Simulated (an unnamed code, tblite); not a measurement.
Species of one formula, C5H12O3W (singlet), each relaxed with PBE-D4/def2-SVP in the unnamed code.

In the def2 sets W takes a core potential; there is no spin–orbit coupling. The xTB rows come from tblite. Correlated methods freeze 8 core orbitals; core or outer-core shells of W are correlated, in sets that lack core-valence functions.

Run but left out: HF/def2-TZVP, MP2/def2-TZVP (A: restricted singlet, unstable towards broken spin symmetry); B2PLYP/def2-TZVP, PBE-QIDH/def2-TZVP (A: restricted singlet, unstable in another Hartree–Fock run and untested here).

A: The restricted singlet is unstable towards broken spin symmetry in Hartree–Fock (as tested in another run); at PBE-D4/def2-SVP, PBE-D4/def2-TZVP, r2SCAN-D4/def2-TZVP, PBE0-D4/def2-SVP and others this wasn't settled. B: The restricted singlet is unstable towards broken spin symmetry in Hartree–Fock (as tested in another run); at PBE-D4/def2-SVP, PBE-D4/def2-TZVP, r2SCAN-D4/def2-TZVP, PBE0-D4/def2-SVP and others this wasn't settled.

Other spin states weren't relaxed.

A: W(CtBu)(OH)3 (C₅H₁₂O₃W)

B: W(CMe)(OMe)3 (C5H12O3W)

**Question.** Estimate their order by electronic energy at PBE0-D4/def2-TZVP, counted from the lowest.

**Answer.** A (0.00) < B (0.98), in eV.

**Question.** Do the other levels pick the same lowest one?

**Answer.** Not GFN1-xTB, GFN2-xTB. Energies above each level's lowest (eV):

```csv
level,A,B
GFN1-xTB,0.24,0.00
GFN2-xTB,0.54,0.00
PBE-D4/def2-SVP,0.00,0.73
PBE-D4/def2-TZVP,0.00,0.92
r2SCAN-D4/def2-TZVP,0.00,0.95
PBE0-D4/def2-SVP,0.00,0.80
PBE0-D4/def2-TZVP,0.00,0.98
ωB97X-V/def2-TZVP,0.00,0.94
RPA@PBE/def2-TZVP,0.00,0.90
```
Point groups (tolerance 0.1 Å): A not assigned, B not assigned. From def2-SVP to def2-TZVP the PBE0 values move by up to 0.18 eV, so results in the small set are rough.

Time and hardware: inputs of 21 atoms, wall time on Arm Neoverse N1. For example: PBE0-D4/def2-SVP single point in the unnamed code (2 runs), 9.5 s each on 4 threads; PBE0-D4/def2-TZVP single point in the unnamed code (2 runs), 20 s each on 4 threads; wB97X-V/def2-TZVP single point in the unnamed code (2 runs), 46 s each on 4 threads. The times give a sense of scale, and aren't a controlled comparison. The hosts were shared, so the times are rough. The unnamed code was a development build.
